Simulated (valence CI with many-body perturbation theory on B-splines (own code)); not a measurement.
# E1 line list for Bk LXXXIV

Computed by configuration interaction combined with many-body perturbation theory (CI+MBPT): four valence electrons over a frozen Dirac-Fock core [Ne], a basis of 11 s, 11 p, 10 d, 8 f, 5 g, 2 h functions for each j, with the one-electron correlation potential Σ1, the two-electron term Σ2, the three-electron term Σ3, Breit, model QED; selected CI, second order for the rest, scaled by the run's own slope (own B-spline code, finite nucleus).

No measured spectrum was set against this ion. As an estimate, large intervals hold to a few tenths of a per cent, small ones and those within an open d or f shell to about a per cent. Among the levels kept, up to 590 cm⁻¹ of a level comes from second order outside the variational space, and about a tenth of that is noise between levels of different J, which matters for small intervals.

Lines 151 to 200 of 542 in falling wavelength, among levels below 5208.4 eV, chosen from the strongest by gf and those to the six lowest levels. Wavelengths and rates use the calculated energies. Electric multipoles are in the length gauge, E1 and E2 with the static RPA response of the core. Weak lines are less certain than strong ones. Lines between different terms over intervals too small for the method are left out, as are lines whose strength nearly cancels. Where a level lies close to another of its J and parity, the split of strength between their lines is uncertain. The highest levels of a list are the least certain.

Levels are named by their leading jj configuration (3d3/2^4 stands for four electrons in 3d with j = 3/2), which in mixed levels can hold well under half, so a name can repeat and another be missing. Letters in brackets count levels of one name in rising energy.

```tsv
λ vac (nm)	Upper	Lower	A (s⁻¹)	S (a.u.) with core polarisation	S without
1.986	(3s 3p1/2 3p3/2 3d5/2) J=2 [b]	(3s 3p1/2 3p3/2^2) J=3	2.81e+11	5.44e-03	5.49e-03
1.985	(3p1/2^2 3p3/2 3d5/2) J=3	(3p1/2^2 3p3/2^2) J=2	1.26e+12	3.41e-02	3.44e-02
1.985	(3s 3p1/2 3p3/2 3d5/2) J=1 [c]	(3s 3p1/2 3p3/2^2) J=1 [a]	8.91e+11	1.03e-02	1.04e-02
1.984	(3s 3p1/2 3d3/2 3d5/2) J=4 [a]	(3s 3p1/2 3p3/2 3d3/2) J=3 [a]	7.56e+11	2.62e-02	2.64e-02
1.984	(3s 3p1/2 3d5/2^2) J=0	(3s 3p1/2 3p3/2 3d5/2) J=1 [b]	1.45e+12	5.59e-03	5.64e-03
1.982	(3s 3p1/2 3d3/2 3d5/2) J=3 [a]	(3s 3p1/2 3p3/2 3d3/2) J=2 [a]	1.03e+12	2.76e-02	2.79e-02
1.981	(3s 3p1/2 3d3/2 3d5/2) J=2 [c]	(3s 3p1/2 3p3/2 3d3/2) J=1 [b]	7.37e+11	1.41e-02	1.43e-02
1.981	(3s 3p1/2 3d3/2 3d5/2) J=5	(3s 3p1/2 3p3/2 3d3/2) J=4	1.12e+12	4.72e-02	4.76e-02
1.981	(3p1/2^2 3d3/2 3d5/2) J=4	(3s 3p1/2 3d3/2^2) J=3	5.03e+11	1.74e-02	1.75e-02
1.981	(3s 3p1/2 3d5/2^2) J=2 [a]	(3s 3p1/2 3p3/2 3d5/2) J=3 [a]	3.47e+11	6.65e-03	6.71e-03
1.980	(3s 3p1/2 3p3/2 3d5/2) J=3 [a]	(3s 3p1/2 3p3/2^2) J=2 [a]	1.60e+12	4.29e-02	4.33e-02
1.979	(3s^2 3d3/2 3d5/2) J=1	(3s^2 3p3/2 3d3/2) J=0	6.76e+11	7.75e-03	7.82e-03
1.978	(3s^2 3d3/2 3d5/2) J=1	(3s^2 3p3/2 3d3/2) J=1	6.24e+11	7.15e-03	7.22e-03
1.978	(3s 3p3/2^2 3d5/2) J=2 [c]	(3s 3p3/2^3) J=1	2.42e+12	4.62e-02	4.66e-02
1.977	(3s 3p1/2 3d5/2^2) J=3 [a]	(3s 3p1/2 3p3/2 3d5/2) J=4 [b]	1.93e+11	5.15e-03	5.20e-03
1.975	(3s 3p1/2 3p3/2 3d5/2) J=2 [c]	(3s 3p1/2 3p3/2^2) J=2 [b]	4.47e+11	8.48e-03	8.57e-03
1.973	(3s 3p1/2 3p3/2 3d5/2) J=1 [b]	(3s 3p1/2 3p3/2^2) J=0	7.69e+11	8.74e-03	8.82e-03
1.971	(3s 3p1/2 3p3/2 3d5/2) J=3 [d]	(3s 3p1/2 3p3/2^2) J=2 [b]	1.41e+12	3.72e-02	3.76e-02
1.967	(3s 3p1/2 3d3/2 3d5/2) J=1 [a]	(3s 3p1/2 3p3/2 3d3/2) J=1 [a]	5.97e+11	6.73e-03	6.79e-03
1.967	(3p1/2^2 3d5/2^2) J=2	(3p1/2^2 3p3/2 3d5/2) J=2	8.95e+11	1.68e-02	1.69e-02
1.967	(3s 3p1/2 3d3/2 3d5/2) J=4 [c]	(3s 3p1/2 3p3/2 3d3/2) J=3 [c]	5.39e+11	1.82e-02	1.84e-02
1.966	(3s 3p1/2 3d3/2 3d5/2) J=4 [b]	(3s 3p1/2 3p3/2 3d3/2) J=4	1.81e+11	6.12e-03	6.18e-03
1.966	(3s 3p1/2 3d3/2 3d5/2) J=2 [a]	(3s 3p1/2 3p3/2 3d3/2) J=2 [a]	4.92e+11	9.23e-03	9.32e-03
1.962	(3s^2 3p3/2 3d5/2) J=3	(3s^2 3p3/2^2) J=2	2.30e+12	6.01e-02	6.06e-02
1.961	(3s 3p1/2 3d5/2^2) J=1 [b]	(3s 3p1/2 3p3/2 3d5/2) J=1 [c]	6.56e+11	7.32e-03	7.39e-03
1.958	(3s 3p1/2 3d3/2 3d5/2) J=1 [a]	(3s 3p1/2 3p3/2 3d3/2) J=0	6.94e+11	7.71e-03	7.79e-03
1.958	(3s 3p1/2 3d5/2^2) J=1 [b]	(3s 3p1/2 3p3/2 3d5/2) J=2 [c]	5.43e+11	6.04e-03	6.09e-03
1.957	(3s^2 3d5/2^2) J=0	(3s^2 3p3/2 3d5/2) J=1	3.09e+12	1.15e-02	1.16e-02
1.957	(3s 3p1/2 3d5/2^2) J=3 [a]	(3s 3p1/2 3p3/2 3d5/2) J=3 [b]	1.21e+12	3.14e-02	3.17e-02
1.956	(3s^2 3d3/2 3d5/2) J=4	(3s^2 3p3/2 3d3/2) J=3	1.29e+12	4.28e-02	4.32e-02
1.952	(3p1/2^2 3d3/2 3d5/2) J=1	(3p1/2^2 3p3/2 3d3/2) J=0	4.47e+11	4.92e-03	4.97e-03
1.951	(3p1/2^2 3d5/2^2) J=0	(3p1/2^2 3p3/2 3d5/2) J=1	1.95e+12	7.13e-03	7.19e-03
1.951	(3s 3p1/2 3d5/2^2) J=2 [b]	(3s 3p1/2 3p3/2 3d5/2) J=2 [b]	7.72e+11	1.41e-02	1.43e-02
1.950	(3s 3p1/2 3p3/2 3d5/2) J=4 [c]	(3s 3p1/2 3p3/2^2) J=3	1.05e+12	3.47e-02	3.50e-02
1.946	(3p1/2^2 3d3/2 3d5/2) J=3	(3s 3p1/2 3d3/2^2) J=2 [a]	3.68e+11	9.37e-03	9.45e-03
1.942	(3p1/2^2 3d5/2^2) J=4	(3p1/2^2 3p3/2 3d5/2) J=4	3.79e+11	1.23e-02	1.24e-02
1.941	(3s 3p1/2 3d5/2^2) J=2 [a]	(3s 3p1/2 3p3/2 3d5/2) J=2 [a]	1.57e+12	2.84e-02	2.87e-02
1.941	(3s^2 3d5/2^2) J=2	(3s^2 3p3/2 3d5/2) J=2	1.78e+12	3.22e-02	3.25e-02
1.940	(3s 3p1/2 3d5/2^2) J=5	(3s 3p1/2 3p3/2 3d5/2) J=5	6.20e+11	2.46e-02	2.48e-02
1.938	(3s^2 3d5/2^2) J=4	(3s^2 3p3/2 3d5/2) J=4	7.06e+11	2.28e-02	2.30e-02
1.935	(3s 3p3/2^2 3d5/2) J=3 [c]	(3s 3p3/2^3) J=2	1.82e+12	4.55e-02	4.60e-02
1.934	(3s 3p1/2 3p3/2 3d5/2) J=3 [b]	(3s 3p1/2 3p3/2^2) J=2 [a]	2.04e+11	5.09e-03	5.14e-03
1.934	(3s 3p1/2 3d3/2 3d5/2) J=4 [c]	(3s 3p1/2 3p3/2 3d3/2) J=3 [b]	6.36e+11	2.04e-02	2.06e-02
1.933	(3p1/2^2 3d5/2^2) J=4	(3s 3p1/2 3d3/2 3d5/2) J=3 [a]	1.49e+11	4.78e-03	4.83e-03
1.927	(3s 3p1/2^2 3d5/2) J=2	(3s 3p1/2^2 3p3/2) J=2	1.76e+11	3.11e-03	3.14e-03
1.927	(3s 3p3/2^2 3d5/2) J=2 [b]	(3s 3p3/2^3) J=2	4.29e+11	7.57e-03	7.65e-03
1.922	(3s 3p1/2 3d5/2^2) J=1 [a]	(3s 3p1/2 3p3/2 3d5/2) J=1 [a]	7.11e+11	7.48e-03	7.54e-03
1.915	(3s 3p1/2 3d5/2^2) J=4 [a]	(3s 3p1/2 3p3/2 3d5/2) J=4 [a]	6.83e+11	2.13e-02	2.15e-02
1.912	(3s 3p1/2 3d5/2^2) J=3 [a]	(3s 3p1/2 3p3/2 3d5/2) J=3 [a]	1.92e+11	4.65e-03	4.69e-03
1.904	(3p1/2^2 3d5/2^2) J=2	(3s 3p1/2 3d3/2 3d5/2) J=2 [a]	3.59e+11	6.11e-03	6.16e-03
```

Timing: the calculation behind this needed 1.7 min of wall time on one thread of Arm Neoverse V2. The host was shared, so the time is rough.
